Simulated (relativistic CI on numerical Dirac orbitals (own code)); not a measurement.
**Inner-shell lines of Nd²⁸⁺**

These numbers are calculated, not measured: Dirac-Coulomb-Breit CI, orbitals from a KLI potential per configuration, a model potential for QED, unscaled Slater integrals (own radial code, finite nucleus).

Configuration list (outside the closed core 2s2 2p6 3s2 3p6 3d10): 1s²4s²4p², 1s4s²4p³, 1s4s²4p²5p, 1s4s4p³5p, 1s4s4p⁴, 1s²4s4p³. Levels of other configurations are missing.

The table holds the strongest lines. The upper levels have an inner-shell vacancy. Auger decay, open to those above the ionisation limit, is not computed, and radiative decays to configurations outside the model are missing too. Absolute energies can be off by a few tenths of a per cent, so close lines can change order. LS names give the leading component, which can be well under half, for lower levels too. Brackets number the levels in order of energy.

| λ (Å) | Upper | Lower | A (s⁻¹) | gA (s⁻¹) |
| --- | --- | --- | --- | --- |
| 0.285024 | 1s4s²4p³ ³S°1 [19] | 1s²4s²4p² ³P2 [4] | 2.37e+14 | 7.10e+14 |
| 0.285014 | 1s4s²4p³ ³S°1 [17] | 1s²4s²4p² ¹D2 [3] | 3.16e+14 | 9.48e+14 |
| 0.285011 | 1s4s²4p³ ³D°3 [20] | 1s²4s²4p² ³P2 [4] | 2.05e+14 | 1.44e+15 |
| 0.285007 | 1s4s²4p³ ³P°2 [16] | 1s²4s²4p² ³P1 [2] | 1.47e+14 | 7.36e+14 |
| 0.28482 | 1s4s²4p³ ¹P°1 [25] | 1s²4s²4p² ¹S0 [5] | 2.49e+14 | 7.47e+14 |
| 0.284819 | 1s4s4p⁴ ⁵P3 [26] | 1s²4s4p³ ⁵S°2 [6] | 2.21e+14 | 1.55e+15 |
| 0.284817 | 1s4s²4p³ ³D°3 [20] | 1s²4s²4p² ¹D2 [3] | 1.48e+14 | 1.04e+15 |
| 0.284815 | 1s4s²4p³ ³S°1 [17] | 1s²4s²4p² ³P0 [1] | 4.70e+14 | 1.41e+15 |
| 0.284807 | 1s4s²4p³ ³S°1 [19] | 1s²4s²4p² ³P1 [2] | 5.58e+14 | 1.67e+15 |
| 0.284798 | 1s4s²4p³ ¹D°2 [21] | 1s²4s²4p² ¹D2 [3] | 5.61e+14 | 2.80e+15 |
| 0.284783 | 1s4s4p⁴ ³P2 [27] | 1s²4s4p³ ⁵S°2 [6] | 4.75e+14 | 2.37e+15 |
| 0.284782 | 1s4s²4p³ ³P°2 [24] | 1s²4s²4p² ³P2 [4] | 3.93e+14 | 1.97e+15 |
| 0.284774 | 1s4s²4p³ ³P°1 [22] | 1s²4s²4p² ¹D2 [3] | 3.00e+14 | 9.01e+14 |
| 0.284769 | 1s4s²4p³ ¹P°1 [25] | 1s²4s²4p² ³P2 [4] | 5.59e+14 | 1.68e+15 |
| 0.284733 | 1s4s4p⁴ ⁵P1 [28] | 1s²4s4p³ ⁵S°2 [6] | 3.33e+14 | 1.00e+15 |
| 0.281997 | 1s4s4p³5p ⁵P3 [93] | 1s²4s4p³ ⁵S°2 [6] | 1.51e+14 | 1.06e+15 |
| 0.281979 | 1s4s²4p²5p ³D°2 [56] | 1s²4s²4p² ³P1 [2] | 1.83e+14 | 9.13e+14 |
| 0.281976 | 1s4s²4p²5p ³D°3 [62] | 1s²4s²4p² ¹D2 [3] | 1.90e+14 | 1.33e+15 |
| 0.281963 | 1s4s²4p²5p ³P°2 [77] | 1s²4s²4p² ³P2 [4] | 1.64e+14 | 8.18e+14 |
| 0.281959 | 1s4s²4p²5p ³D°3 [78] | 1s²4s²4p² ³P2 [4] | 1.61e+14 | 1.13e+15 |

The calculation behind this took 1.2 s (wall time) on one thread (processor not recorded).
